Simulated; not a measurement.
Program: an electronic-structure code.

Input:

```yaml
crystal:
  periodic: [false, false, false]
  atoms:
    - { symbol: "N", position_ang: [-0.566399, 1.593962, -0.435739] }
    - { symbol: B, position_ang: [-0.076633, 0.392402, 0.054099] }
    - { symbol: O, position_ang: [0.438157, -0.064495, 1.242754] }
    - { symbol: Si, position_ang: [0.423944, -1.500019, 0.006909] }
    - { symbol: H, position_ang: [-0.904726, 1.696353, -1.377155] }
    - { symbol: H, position_ang: [-0.605495, 2.425779, 0.134711] }
    - { symbol: H, position_ang: [1.825032, -1.992202, -0.211641] }
    - { symbol: H, position_ang: [-0.44178, -2.608881, 0.530361] }
magnetization:
  spin_polarized: true
  initial_magnetization: 1
basis:
  gaussian: { orbitals: "6-31G" }
hamiltonian:
  xc: pbe0
  dispersion: d4
neb:
  order_check: false
  images: 5
  f_tol: 0.05
  max_iterations: 8
  initial_path: idpp
  max_displacement: 0.02
  optimiser: fire
  final_atoms:
    - { symbol: "N", position_ang: [-0.56650231, 1.59359441, -0.43546514] }
    - { symbol: B, position_ang: [-0.07555483, 0.39250059, 0.05482349] }
    - { symbol: O, position_ang: [0.4382403, -0.06443798, 1.24442044] }
    - { symbol: Si, position_ang: [0.42467981, -1.49975506, 0.00728477] }
    - { symbol: H, position_ang: [-0.60819613, 2.42637878, 0.13341999] }
    - { symbol: H, position_ang: [-0.90313285, 1.69467634, -1.37773896] }
    - { symbol: H, position_ang: [1.82550263, -1.99213386, -0.21132423] }
    - { symbol: H, position_ang: [-0.44293662, -2.60792422, 0.52887864] }
```

Launched with:

```bash
$ dft run input.yaml --threads 1 --pin off --max-ram 2048MiB --backend cpu --events-out ev --progress --plain --runs-dir out
```

**Question.** Does this input run?

**Answer.** The program refused the input.

```
Error: a molecule whose nuclei and cores have a total charge of 38 cannot have a net charge of 0 together with 1 unpaired electrons
```

Time and hardware: the PBE0-D4/6-31G path search behind this (8 atoms in its input) lasted 0.04 s of wall time on one thread of Arm Neoverse N1. The host was shared, and the program was a development build.
